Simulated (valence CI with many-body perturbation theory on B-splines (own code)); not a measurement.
Values are calculated unless marked as measured or tabulated.
## Energy levels of Lv¹⁰¹⁺

Method: valence CI with perturbative core correlation (CI+MBPT): five valence electrons over a frozen Dirac-Fock core [Ne], radial functions for each j: 11 s, 11 p, 10 d, 8 f, 5 g, 2 h, with the one-electron correlation potential Σ1, the two-electron term Σ2, the three-electron term Σ3, Breit, model QED; selected CI, second order for the rest, scaled by the run's own slope (own B-spline code, finite nucleus).

The last digits are not significant, and no measured levels were compared; by estimate large intervals hold to a few tenths of a per cent, small ones and those within an open d or f shell to about a per cent. Among the levels kept, up to 4100 cm⁻¹ of a level comes from second order outside the variational space, and about a tenth of that is noise between levels of different J, which matters for small intervals. The start configuration was taken from a lighter ion of the sequence.

Levels 136 to 180 of 195, with energies above the lowest level, (3s^2 3p1/2^2 3p3/2) J=3/2. "Leading %" is the weight of the configuration and term that name the level; weights of strongly mixed levels are sums over their largest components and can fall short, so below about 35 % the name and the second component can differ from the true leading terms, or belong to a minority configuration. In the jj column 3d3/2^4 stands for four electrons in 3d with j = 3/2.

```csv
No.,Configuration,Term,J,E (eV),Leading %,g,Leading jj,Second component
136,3s 3p2 3d2,2D,5/2,8555.8,27,1.263,3s 3p1/2 3p3/2 3d3/2^2 (97 %),10 % 3s 3p2 3d2 4D
137,3s 3p2 3d2,4P,1/2,8559.5,31,1.804,3s 3p1/2 3p3/2 3d3/2^2 (85 %),19 % 3s 3p2 3d2 6D
138,3s 3p2 3d2,4D,7/2,8559.9,12,1.155,3s 3p1/2 3p3/2 3d3/2^2 (80 %),10 % 3s 3p2 3d2 4F
139,3s2 3d3,2D,3/2,8586.8,11,0.969,3s 3p1/2 3p3/2 3d3/2^2 (62 %),9 % 3s 3p2 3d2 2D
140,3s 3p2 3d2,2P,1/2,8597.2,38,1.155,3s 3p1/2 3p3/2 3d3/2^2 (99 %),21 % 3s 3p2 3d2 4D
141,3s 3p2 3d2,2F,5/2,8619.9,30,0.958,3s 3p1/2 3p3/2 3d3/2^2 (91 %),18 % 3s 3p2 3d2 4G
142,3s 3p2 3d2,2D,3/2,8623.6,28,0.902,3s 3p1/2 3p3/2 3d3/2^2 (85 %),11 % 3s 3p2 3d2 4F
143,3s 3p2 3d2,2P,1/2,8630.2,32,1.034,3s 3p1/2 3p3/2 3d3/2^2 (92 %),23 % 3s 3p2 3d2 4D
144,3s 3p3 3d,6D°,9/2,8644.0,46,1.341,3s 3p1/2 3p3/2^2 3d5/2 (97 %),25 % 3s 3p3 3d 4G°
145,3s 3p3 3d,4D°,7/2,8651.5,46,1.355,3s 3p1/2 3p3/2^2 3d5/2 (96 %),25 % 3s 3p3 3d 6D°
146,3s 3p3 3d,4G°,11/2,8684.6,98,1.232,3s 3p1/2 3p3/2^2 3d5/2 (98 %),
147,3s 3p3 3d,4F°,9/2,8688.6,61,1.227,3s 3p1/2 3p3/2^2 3d5/2 (97 %),29 % 3s 3p3 3d 2G°
148,3s 3p3 3d,4D°,1/2,8692.8,41,0.939,3s 3p1/2 3p3/2^2 3d5/2 (92 %),21 % 3s 3p3 3d 2P°
149,3s 3p3 3d,4D°,5/2,8714.8,35,1.335,3s 3p1/2 3p3/2^2 3d5/2 (94 %),26 % 3s 3p3 3d 4P°
150,3s2 3d3,2D,3/2,8718.0,29,0.797,3s^2 3d3/2^3 (65 %),23 % 3s2 3d3 4F
151,3s 3p3 3d,4D°,3/2,8726.5,36,1.198,3s 3p1/2 3p3/2^2 3d5/2 (97 %),22 % 3s 3p3 3d 2D°
152,3s 3p3 3d,2S°,1/2,8727.7,44,1.452,3s 3p1/2 3p3/2^2 3d5/2 (96 %),31 % 3s 3p3 3d 2P°
153,3s 3p3 3d,4D°,5/2,8729.1,30,1.298,3s 3p1/2 3p3/2^2 3d5/2 (88 %),20 % 3s 3p3 3d 4P°
154,3s 3p3 3d,2F°,7/2,8729.2,47,1.112,3s 3p1/2 3p3/2^2 3d5/2 (87 %),15 % 3s 3p3 3d 4D°
155,3s 3p3 3d,2P°,3/2,8739.6,48,1.348,3s 3p1/2 3p3/2^2 3d5/2 (86 %),18 % 3s 3p3 3d 4S°
156,3s 3p3 3d,2G°,9/2,8743.3,48,1.117,3s 3p1/2 3p3/2^2 3d5/2 (68 %),13 % 3s2 3p 3d2 4G°
157,3s 3p3 3d,4D°,7/2,8745.4,20,1.208,3s 3p1/2 3p3/2^2 3d5/2 (78 %),12 % 3s 3p3 3d 2F°
158,3s 3p3 3d,4D°,5/2,8749.8,29,1.184,3s 3p1/2 3p3/2^2 3d5/2 (79 %),22 % 3s 3p3 3d 2D°
159,3s 3p3 3d,2D°,5/2,8765.6,40,1.198,3s 3p1/2 3p3/2^2 3d5/2 (94 %),23 % 3s 3p3 3d 4P°
160,3s 3p3 3d,4D°,7/2,8769.7,38,1.194,3s 3p1/2 3p3/2^2 3d5/2 (96 %),12 % 3s 3p3 3d 2F°
161,3s 3p3 3d,2F°,7/2,8773.9,43,1.188,3s 3p1/2 3p3/2^2 3d5/2 (88 %),14 % 3s 3p3 3d 4F°
162,3s 3p3 3d,2D°,3/2,8776.8,24,1.071,3s 3p1/2 3p3/2^2 3d5/2 (80 %),13 % 3s 3p3 3d 2P°
163,3s 3p3 3d,2F°,5/2,8780.3,35,1.060,3s 3p1/2 3p3/2^2 3d5/2 (87 %),31 % 3s 3p3 3d 2D°
164,3s 3p3 3d,2S°,1/2,8788.8,25,1.167,3s 3p1/2 3p3/2^2 3d5/2 (74 %),20 % 3s 3p3 3d 4D°
165,3s 3p3 3d,2D°,3/2,8798.4,35,1.091,3s 3p1/2 3p3/2^2 3d5/2 (89 %),21 % 3s 3p3 3d 2P°
166,3s 3p3 3d,2D°,3/2,8808.2,22,1.193,3s 3p1/2 3p3/2^2 3d5/2 (80 %),14 % 3s 3p3 3d 2P°
167,3s 3p3 3d,2D°,5/2,8808.9,21,1.104,3s 3p1/2 3p3/2^2 3d5/2 (80 %),13 % 3s 3p3 3d 4D°
168,3s2 3p 3d2,4G°,9/2,8821.4,50,1.130,3s^2 3p3/2 3d3/2 3d5/2 (74 %),18 % 3s2 3p 3d2 2G°
169,3s2 3p 3d2,2H°,11/2,8827.1,75,1.100,3s^2 3p3/2 3d3/2 3d5/2 (97 %),23 % 3s2 3p 3d2 4G°
170,3s2 3p 3d2,4F°,7/2,8836.7,28,1.188,3s^2 3p3/2 3d3/2 3d5/2 (69 %),16 % 3s2 3p 3d2 4D°
171,3p3 3d2,4F°,3/2,8839.6,10,0.818,3p1/2^2 3p3/2 3d3/2^2 (70 %),9 % 3p3 3d2 4D°
172,3s2 3p 3d2,2G°,7/2,8844.8,40,1.068,3s^2 3p3/2 3d3/2 3d5/2 (94 %),19 % 3s2 3p 3d2 4D°
173,3s2 3p 3d2,2F°,5/2,8847.8,31,1.036,3s^2 3p3/2 3d3/2 3d5/2 (81 %),15 % 3s2 3p 3d2 4D°
174,3s2 3p 3d2,4P°,5/2,8849.5,41,1.391,3s^2 3p3/2 3d3/2 3d5/2 (82 %),25 % 3s2 3p 3d2 4D°
175,3s2 3p 3d2,4D°,3/2,8854.4,28,1.074,3s^2 3p3/2 3d3/2 3d5/2 (74 %),25 % 3s2 3p 3d2 2D°
176,3s2 3p 3d2,2S°,1/2,8863.6,25,1.522,3s^2 3p3/2 3d3/2 3d5/2 (67 %),19 % 3s2 3p 3d2 4P°
177,3p3 3d2,2F°,5/2,8872.5,22,0.954,3p1/2^2 3p3/2 3d3/2^2 (86 %),13 % 3p3 3d2 4F°
178,3p3 3d2,4D°,1/2,8874.4,43,0.237,3p1/2^2 3p3/2 3d3/2^2 (90 %),21 % 3p3 3d2 2P°
179,3s2 3p 3d2,2G°,7/2,8877.0,34,1.083,3s^2 3p3/2 3d3/2 3d5/2 (82 %),16 % 3s2 3p 3d2 2F°
180,3p3 3d2,2G°,7/2,8879.5,27,0.996,3p1/2^2 3p3/2 3d3/2^2 (99 %),14 % 3p3 3d2 4H°
```

Where two levels of one J and parity lie close, their mixing, g and order are uncertain.

Cost: the calculation behind this needed 2.7 min (wall time) on one thread of Arm Neoverse V2. The host was shared, so the time is rough.
